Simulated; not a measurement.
Species: the iodine ion I4+. Configuration: [Kr] 4d10 5s2 5p1 (the NIST ground configuration). Method: Dirac Kohn-Sham, PBE, spin-unpolarised, spherical densities, finite nucleus; open shells are shared between the two j in proportion to 2j + 1; Fermi nuclear charge, rms radius 4.75 fm; computed with a radial shooting solver on a logarithmic mesh with Libxc functionals.

Normalised radial functions P(r) = r R(r) (large component), r in bohr:

| r | 4d3/2 |
|---|---|
| 0.004449 | 0.0003 |
| 0.005886 | 0.0005 |
| 0.007788 | 0.0011 |
| 0.01031 | 0.0023 |
| 0.01363 | 0.0048 |
| 0.01804 | 0.0100 |
| 0.02387 | 0.0203 |
| 0.03158 | 0.0402 |
| 0.04179 | 0.0769 |
| 0.05529 | 0.1402 |
| 0.07316 | 0.2394 |
| 0.0968 | 0.3753 |
| 0.1281 | 0.5244 |
| 0.1695 | 0.6233 |
| 0.2242 | 0.5729 |
| 0.2967 | 0.2864 |
| 0.3957 | -0.2380 |
| 0.5236 | -0.7920 |
| 0.6927 | -1.1260 |
| 0.9166 | -1.0881 |
| 1.213 | -0.7723 |
| 1.605 | -0.4048 |
| 2.123 | -0.1496 |
| 2.809 | -0.0353 |
| 3.717 | -0.0047 |
| 4.918 | -0.0003 |
| 6.507 | 0.0000 |

4d3/2: eigenvalue -96.038 eV, 1 radial node at r = 0.351 bohr, <r> = 0.906 bohr, 90 % of the charge inside 1.38 bohr.

Run time: the calculation behind this took 0.1 s on one thread (processor not recorded).
